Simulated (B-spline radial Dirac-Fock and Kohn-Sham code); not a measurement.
# Ionisation of each subshell: Am⁵⁴⁺

System: the Am⁵⁴⁺ ion, configuration [Kr] 4d5; nuclear rms radius 5.9048 fm (A = 243).

These are calculated numbers from a radial finite-basis atomic code; the model is ΔSCF Dirac-Fock with Breit, self-energy and vacuum polarisation, finite nucleus, configuration average. The model has no electron correlation. Energies are counted from the vacuum level.

All terms are in eV, carry their sign (relaxation lowers the binding energy) and add up to the binding energy; ⟨r⟩ is the mean radius of the orbital in the initial state.

| subshell | −ε (Koopmans) | relaxation | Gaunt | retardation | self-energy | vacuum polarisation | binding energy | ⟨r⟩ (bohr) |
| --- | --- | --- | --- | --- | --- | --- | --- | --- |
| K (1s) | 128788.6 | -71.49 | -598.21 | 58.54 | -389.44 | 101.91 | 127889.9 | 0.013 |
| L1 (2s) | 26872.9 | -29.64 | -75.75 | 6.13 | -65.17 | 16.52 | 26725.0 | 0.054 |
| L2 (2p1/2) | 26019.4 | -35.38 | -125.36 | 11.65 | -6.79 | 2.18 | 25865.7 | 0.043 |
| L3 (2p3/2) | 21516.8 | -29.05 | -78.80 | 18.88 | -6.08 | -0.48 | 21421.3 | 0.054 |
| M1 (3s) | 8993.4 | -8.07 | -16.66 | 1.45 | -15.69 | 3.98 | 8958.4 | 0.139 |
| M2 (3p1/2) | 8612.5 | -9.21 | -26.72 | 2.11 | -2.07 | 0.59 | 8577.2 | 0.130 |
| M3 (3p3/2) | 7528.4 | -7.28 | -16.71 | 4.14 | -1.72 | -0.15 | 7506.6 | 0.148 |
| M4 (3d3/2) | 6943.6 | -9.65 | -12.19 | 1.17 | 0.93 | -0.17 | 6923.7 | 0.127 |
| M5 (3d5/2) | 6728.2 | -8.89 | -8.84 | 1.29 | 0.39 | -0.16 | 6712.0 | 0.133 |
| N1 (4s) | 4115.6 | -1.30 | -5.45 | 0.57 | -5.04 | 1.28 | 4105.7 | 0.282 |
| N2 (4p1/2) | 3936.4 | -1.46 | -8.43 | 0.75 | -0.65 | 0.20 | 3926.9 | 0.277 |
| N3 (4p3/2) | 3584.9 | -1.14 | -5.29 | 1.44 | -0.56 | -0.05 | 3579.3 | 0.304 |
| N4,5 (4d) | 3285.5 | -1.25 | -3.06 | 0.52 | 0.17 | -0.05 | 3281.8 | 0.299 |

For the deepest level, K (1s), the Breit terms make up -0.422 % of the binding energy, QED -0.225 % and orbital relaxation -0.056 %.

Spin-orbit splittings: 2p 4444.5 eV, 3p 1070.5 eV, 3d 211.7 eV, 4p 347.5 eV.

Going to the tabulated ground configuration of the next ion removes an electron from N4,5 (4d), computed at 3281.8 eV. NIST lists 3251 ± 5 eV as the ionisation energy of this species (theoretical), -30.82 eV from the computed value. Where a p, d or f shell is open in either ion the computed value averages over both j values and all terms, while the table refers to the lowest levels; that difference holds spin-orbit splitting (largest in heavy or highly charged ions), term energies where several electrons share open shells, and correlation, and it can reach 10 % or more.
